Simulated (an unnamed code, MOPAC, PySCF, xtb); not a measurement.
Pair of molecules: HF (SMILES F) (first 2 atoms) with H4OSi (SMILES O[SiH3]); geometry from B3LYP-D3(BJ)/def2-TZVP.
(charge 0, multiplicity 1):
| atom | x (Å) | y (Å) | z (Å) |
|---|---|---|---|
| F | 1.0115 | -1.0279 | 0.1895 |
| H | 0.8410 | -0.8343 | 1.0964 |
| O | 0.5100 | -0.4730 | 2.7155 |
| Si | -0.6932 | 0.5501 | 3.2630 |
| H | 1.0628 | -0.9301 | 3.3551 |
| H | -1.6641 | -0.1980 | 4.0922 |
| H | -1.3297 | 1.0743 | 2.0433 |
| H | -0.1070 | 1.6423 | 4.0714 |

Interaction energies are E(AB) − E(A) − E(B) at the monomers' geometry in the complex; basis-set methods are counterpoise corrected. Rows marked so take none.

Frozen-core correlation. Rows in 6-31G* carry no dispersion term and start afresh at each structure (6-31G* with six Cartesian d functions). The state reached by PM7 isn't checked; PM7 holds dispersion and hydrogen-bond terms.

Programs: the unnamed code with Gaussian orbitals; MOPAC for PM7 (differences of heats of formation); PySCF for 6-31G* rows, the dispersion terms; xtb for the GFN methods. Each number belongs to the level named beside it.

```tsv
level	interaction energy (kcal/mol)
PM7	-2.09
GFN2-xTB	-9.37
HF/aug-cc-pV(T+d)Z	-7.21
BHLYP-D3(BJ)/def2-TZVPPD	-9.73
M06-2X/6-31G* (no counterpoise)	…
wB97X-V/def2-TZVPPD	-8.61
wB97M-V/def2-TZVPPD	-8.47
MP2/aug-cc-pV(T+d)Z	…
MP2/aug-cc-pV(Q+d)Z	-8.31
```

Task: What belongs in the gaps?

Result: 
- M06-2X/6-31G* (no counterpoise), interaction energy (kcal/mol): -10.20
- MP2/aug-cc-pV(T+d)Z, interaction energy (kcal/mol): -8.05
